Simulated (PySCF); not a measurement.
C3HBrClF, SMILES BrC(=C=CCl)F. Heavy atoms are numbered as in [F:1][C:2]([Br:3])=[C:4]=[CH:5][Cl:6]. Hydrogens are named by the atom that carries them.

Coordinates come from a PBE-D3(BJ)/def2-SVP optimisation. The structure was generated by enumeration, and PubChem lists no compound with its InChIKey, so it may never have been made.

Method: ωB97X/def2-TZVP (PySCF).

ESP charges are fitted to the potential on shells at 1.4 to 2.0 van der Waals radii. Atomic charges (e), one atom of each kind:

```tsv
atom	Löwdin	Mulliken	meta-Löwdin	ESP fit	IAO
F1	0.21	-0.15	-0.23	-0.06	-0.24
C2	-0.55	0.11	0.24	___	0.22
Br3	0.38	0.03	0.02	0.00	0.06
C4	-0.13	-0.12	-0.09	0.09	-0.08
C5 (CH)	-0.42	-0.01	-0.08	___	-0.13
Cl6	0.37	-0.04	-0.03	-0.01	-0.01
H on C5	0.15	0.19	0.16	___	0.19
```

Problem. Fill in the missing entries. (The exact figures need the calculation; the answer reports its results.)

Solution. 
- C2, ESP fit: 0.01
- C5 (CH), ESP fit: -0.25
- H on C5, ESP fit: 0.23

Computed Mayer and Wiberg (Löwdin basis) orders of the bonds:
```csv
bond,Mayer,Wiberg
F1–C2,1.11,1.77
C2–Br3,1.25,1.60
C2–C4,1.72,2.01
C4–C5,1.87,2.09
C5–Cl6,1.17,1.69
```
